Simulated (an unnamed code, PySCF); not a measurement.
Reaction: BrCl (SMILES ClBr) → Cl (doublet) + Br (doublet) (the Br-Cl bond breaks)
Each species at its own B3LYP-D3(BJ)/def2-TZVP minimum (unnamed code).

Total energies in hartree (unnamed code). UHF or UKS for unpaired electrons; spin-orbit terms are left out. Cores are frozen in correlated methods (noble-gas shells, and filled d and f shells in the p block). No relativity. Spin-orbit terms, left out, reach several kcal/mol for Br and I, and more for heavier atoms.

```csv
species,HF/def2-TZVPP,CCSD(T)/def2-TZVPP,HF/def2-QZVPP,CCSD(T)/def2-QZVPP,CCSDT(Q)/def2-TZVPP
1: BrCl (SMILES ClBr),-3031.90155,-3032.30053,-3031.96505,-3032.40267,-3032.30233
2: Cl (doublet),-459.47685,-459.66464,-459.48954,-459.69535,-459.66548
3: Br (doublet),-2572.39810,-2572.55635,-2572.44770,-2572.62201,-2572.55702
```

Q: Work out the bond dissociation energy (enthalpy at 298 K, ideal-gas terms from PySCF's Hessians at B3LYP-D3(BJ)/def2-TZVP) in kcal/mol: take Hartree-Fock from def2-QZVPP, extrapolate the CCSD(T) correlation energy as X^-3 (X = 3, 4), and add CCSDT(Q) - CCSD(T) in def2-TZVPP. The further terms named in the bracket sum to +0.00016 hartree. 1 hartree = 627.51 kcal/mol.

A: 
Species 1: correlation (64·(-0.43762) - 27·(-0.39898))/37 = -0.46582; step -0.00180; E1 = -3031.96505 + (-0.46582) + (-0.00180) = -3032.43267
Species 2: correlation (64·(-0.20581) - 27·(-0.18779))/37 = -0.21896; step -0.00084; E2 = -459.48954 + (-0.21896) + (-0.00084) = -459.70934
Species 3: correlation (64·(-0.17431) - 27·(-0.15825))/37 = -0.18603; step -0.00067; E3 = -2572.44770 + (-0.18603) + (-0.00067) = -2572.63440
-1·E1 +1·E2 +1·E3 +0.00016 = 0.08909 hartree = 55.9 kcal/mol. From measured enthalpies of formation at 298 K: 52.3 kcal/mol (Active Thermochemical Tables 1.112 (ions: stationary electron), as tabulated in the package chemicals). The calculations leave out spin-orbit terms. The composite differs from it by +3.6 kcal/mol; core, relativistic and spin-orbit terms are not in it. Most of the gap is spin-orbit coupling, which lowers the free Br and Cl atoms (Br most) but hardly the closed-shell molecule, so leaving it out makes the bond look too strong.
